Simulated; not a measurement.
Results of a calculation; reference values are marked as such.
Species: Es III. Configuration: [Rn] 5f11.

Level of theory: scalar-relativistic Kohn-Sham, AM05, spin-polarised, spherical densities, finite nucleus; open shells are filled with parallel spins first (spin-orbit coupling, left out, can overturn this in heavy ions); Fermi nuclear charge, rms radius 5.85 fm (estimated from 0.836 A^(1/3) + 0.57 fm) (a radial shooting solver on a logarithmic mesh with Libxc functionals).

Energy parts (Ry):
total: -67557.0473
kinetic: 82070.3777
electron-nucleus: -173376.3227
Hartree: 24798.1987
exchange-correlation: -1049.3010

Orbitals (lengths in bohr, moments of r in powers of bohr; r(max) is where P^2 peaks):
| orbital | occ. | eigenvalue (Ry) | r(max) | <r> | <r^4> |
|---|---|---|---|---|---|
| 1s up | 1 | -10209.53 | 0.007070 | 0.01220 | 1.314e-07 |
| 1s down | 1 | -10209.53 | 0.007070 | 0.01220 | 1.314e-07 |
| 2s up | 1 | -1965.789 | 0.04300 | 0.05118 | 0.00001732 |
| 2s down | 1 | -1965.787 | 0.04300 | 0.05117 | 0.00001732 |
| 2p up | 3 | -1588.405 | 0.03758 | 0.04874 | 0.00001708 |
| 2p down | 3 | -1588.403 | 0.03758 | 0.04874 | 0.00001708 |
| 3s up | 1 | -508.4825 | 0.1223 | 0.1323 | 0.0006090 |
| 3s down | 1 | -508.4535 | 0.1223 | 0.1323 | 0.0006089 |
| 3p up | 3 | -405.4691 | 0.1270 | 0.1382 | 0.0007712 |
| 3p down | 3 | -405.4386 | 0.1270 | 0.1382 | 0.0007711 |
| 3d up | 5 | -325.8167 | 0.1042 | 0.1262 | 0.0006018 |
| 3d down | 5 | -325.7920 | 0.1042 | 0.1262 | 0.0006017 |
| 4s up | 1 | -135.5711 | 0.2714 | 0.2843 | 0.01186 |
| 4s down | 1 | -135.5502 | 0.2714 | 0.2843 | 0.01186 |
| 4p up | 3 | -102.0125 | 0.2937 | 0.3095 | 0.01714 |
| 4p down | 3 | -101.9935 | 0.2937 | 0.3095 | 0.01714 |
| 4d up | 5 | -71.69643 | 0.2962 | 0.3199 | 0.02108 |
| 4d down | 5 | -71.67521 | 0.2962 | 0.3198 | 0.02106 |
| 4f up | 7 | -40.82024 | 0.2534 | 0.3101 | 0.02166 |
| 4f down | 7 | -40.79008 | 0.2534 | 0.3100 | 0.02163 |
| 5s up | 1 | -31.84554 | 0.5530 | 0.5779 | 0.1946 |
| 5s down | 1 | -31.75609 | 0.5527 | 0.5775 | 0.1940 |
| 5p up | 3 | -21.09779 | 0.6188 | 0.6552 | 0.3302 |
| 5p down | 3 | -20.98742 | 0.6184 | 0.6545 | 0.3290 |
| 5d up | 5 | -10.77570 | 0.6911 | 0.7584 | 0.6424 |
| 5d down | 5 | -10.64922 | 0.6903 | 0.7577 | 0.6414 |
| 5f up | 7 | -1.45468 | 0.8482 | 1.135 | 5.586 |
| 5f down | 4 | -1.33455 | 0.8479 | 1.153 | 6.290 |
| 6s up | 1 | -5.39058 | 1.162 | 1.274 | 4.755 |
| 6s down | 1 | -5.27767 | 1.164 | 1.280 | 4.856 |
| 6p up | 3 | -2.91226 | 1.416 | 1.611 | 12.91 |
| 6p down | 3 | -2.83289 | 1.423 | 1.626 | 13.44 |

The highest occupied level is 5f down at -18.158 eV. The density falls to 0.001 e/bohr^3 at r = 3.52 bohr.

Run time: the calculation behind this took 0.28 s (wall time) on one thread (processor not recorded).
